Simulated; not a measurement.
The gradient vanishes at this geometry of SiH5.

```xyz
6

Si     0.0000     0.0000     0.0000
H      0.0000     0.0000     1.6784
H      0.0000     0.0000    -1.6784
H      1.5271     0.0000     0.0000
H     -0.7636     1.3225     0.0000
H     -0.7636    -1.3225     0.0000
```
Charge 0, spin multiplicity 2.

Task: A frequency calculation with frozen-core full CI/6-31G, unrestricted as run follows. What does it show?

Result: First-order saddle, 839i cm⁻¹. Vibrational wavenumbers (cm⁻¹): 839i, 390, 390, 795, 795, 918 (the lowest ones). The lowest imaginary mode moves mainly H4, H5, H6, H2, H3. Stepping along it and relaxing lowers the energy by 21.3 kcal/mol: it ends as separated H4Si + H (closest contact H2···H4 3.9 Å), SMILES [H].[SiH4], and the point group is then C3v (shallow minimum of a very loose contact (lowest mode 39 cm⁻¹)). Full CI is exact only within this basis and frozen core, and gives the lowest state of the symmetry of its starting determinant. At the end point: Which piece holds the spin is not read from the run. At the end point: Distances between the pieces and their soft modes are only loosely converged.
